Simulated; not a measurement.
`C[CH](C)[Sn][Cl]` + `CCS` → `CC(C)S` + `C[CH2][Sn][Cl]`  (formal exchange of groups at a C–C bond)

Computed with an electronic-structure code on PBE0-D4/def2-TZVP structures; ΔE is electronic, products minus reactants. CCSD(T)/CBS adds triple-zeta CCSD(T) − MP2 to the extrapolated MP2 energy (def2 sets, frozen cores). Functionals use def2-TZVPP. B3LYP here is the variant with VWN-RPA as its local correlation; programs differ in this. HSE06 is defined as in plane-wave codes. Elements past krypton have def2 core potentials. For Sn outer-core shells are correlated without core-valence functions, which leaves a few kJ/mol of doubt a bond. Each species was taken in one conformer, which may not be the lowest.

`C[CH](C)[Sn][Cl]`:

Cartesian coordinates in Å:
```
C -0.838 -0.993 -0.341
C -0.123 0.337 -0.534
C 1.312 0.287 -0.032
Sn -1.236 1.970 0.444
Cl -1.011 1.056 2.635
H -1.859 -0.986 -0.735
H -0.892 -1.259 0.719
H -0.304 -1.803 -0.854
H -0.125 0.597 -1.601
H 1.879 -0.502 -0.542
H 1.852 1.225 -0.199
H 1.346 0.071 1.040
```

`CCS`:

Z-matrix (Å, degrees):
```
C
C 1 1.514
H 1 1.094 2 110.6
H 1 1.091 2 111.0 3 120.4
H 1 1.093 2 111.0 3 -119.6
S 2 1.813 1 114.1 3 -177.2
H 2 1.092 1 111.5 3 58.7
H 2 1.093 1 110.8 3 -60.2
H 6 1.343 2 96.8 1 -62.2
```

`CC(C)S`:

```xyz
12

C     0.300    1.115   -0.660
C     0.155   -0.368   -0.372
C     0.278   -0.683    1.107
S    -1.374   -1.053   -1.087
H     0.232    1.321   -1.729
H    -0.487    1.683   -0.156
H     1.263    1.483   -0.294
H     0.931   -0.915   -0.919
H     1.242   -0.335    1.493
H    -0.509   -0.178    1.674
H     0.195   -1.754    1.294
H    -2.225   -0.318   -0.351
```

`C[CH2][Sn][Cl]`:

```xyz
9

C     0.484   -0.708    0.495
C     0.310    0.222   -0.700
Sn   -0.707    2.105   -0.228
Cl   -2.657    1.039    0.635
H    -0.479   -0.956    0.946
H     0.967   -1.648    0.208
H     1.106   -0.260    1.276
H     1.274    0.467   -1.158
H    -0.299   -0.260   -1.474
```

| level | ΔE (kJ/mol) | difference from CCSD(T)/CBS |
| --- | --- | --- |
| LDA (SPW92) | -8.0 | -0.3 |
| PBE-D4 | -6.4 | 1.3 |
| revPBE-D4 | -6.0 | 1.7 |
| BLYP-D4 | -5.7 | 2.0 |
| B97M-V | -9.2 | -1.5 |
| PBE0-D4 | -7.3 | 0.4 |
| r2SCANh-D4 | -8.7 | -1.0 |
| r2SCAN0-D4 | -8.8 | -1.1 |
| HSE06-D4 | -7.3 | 0.4 |
| BHLYP-D4 | -7.3 | 0.4 |
| CAM-B3LYP-D4 | -8.4 | -0.7 |
| ωB97X-V | -8.9 | -1.2 |
| ωB97M-V | -9.0 | -1.3 |
| B2PLYP | -8.6 | -0.9 |
| PBE-QIDH | -8.5 | -0.8 |
| PBE | -8.1 | -0.4 |
| revPBE | -8.3 | -0.6 |
| BLYP | -8.8 | -1.1 |
| PBE0 | -8.9 | -1.2 |
| B3LYP | -9.3 | -1.6 |
| r2SCANh | -9.2 | -1.5 |
| HSE06 | -8.8 | -1.1 |
| BHLYP | -10.1 | -2.4 |
| CAM-B3LYP | -10.1 | -2.4 |
| LC-ωPBE | -10.0 | -2.3 |
| RPA@PBE/def2-TZVPP | -7.3 | 0.4 |
| HF/def2-SVP | -10.6 | -2.9 |
| CCSD/def2-SVP | -8.6 | -0.9 |
| CCSD(T)/def2-SVP | -8.4 | -0.7 |
| HF/def2-TZVPP | -11.7 | -4.0 |
| MP2/def2-TZVPP | -7.0 | 0.7 |
| SCS-MP2/def2-TZVPP | -7.7 | 0.0 |
| CCSD/def2-TZVPP | -8.2 | -0.5 |
| CCSD(T)/def2-TZVPP | -7.8 | -0.1 |
| HF/def2-QZVPP | -11.9 | -4.2 |
| MP2/def2-QZVPP | -7.1 | 0.6 |
| SCS-MP2/def2-QZVPP | -7.8 | -0.1 |
| HF/CBS(def2) | -11.9 | -4.2 |
| MP2/CBS(def2) | -7.0 | 0.7 |
| CCSD/CBS(def2) | -8.1 | -0.4 |
| CCSD(T)/CBS | -7.7 | 0 |

Largest T1 diagnostic among the species: 0.013.

In def2-TZVPP, CCSD(T) changes the Hartree–Fock value by +3.9 kJ/mol (the triples alone add +0.5 kJ/mol) and MP2 changes it by +4.7 kJ/mol. Leaving LDA and LC-ωPBE aside and taking each functional with its dispersion term where it has one, the values spread over 3.5 kJ/mol, from B97M-V to BLYP-D4.

CCSD(T)/CBS has its own doubt, a few kJ/mol and more with outer-core shells, so smaller differences from it don't rank the levels.

Wall times of runs on species here (9 to 12 atoms): BLYP-D4/def2-TZVPP single point (4 runs), 1.1 to 2 s each; PBE0-D4/def2-TZVPP single point (4 runs), 1.6 to 2.9 s each; CAM-B3LYP-D4/def2-TZVPP single point (4 runs), 1.8 to 3.3 s each; r2SCAN0-D4/def2-TZVPP single point (4 runs), 2.1 to 5.5 s each; wB97M-V/def2-TZVPP single point (4 runs), 4.5 to 11 s each; PBE0-D4/def2-TZVP vibrational analysis (4 runs), 50 s to 2.6 min each. They ran on 4 to 8 threads of Arm Neoverse V1 or Intel Xeon Platinum 8259CL (where recorded). Some hosts were shared, and the program was a development build.
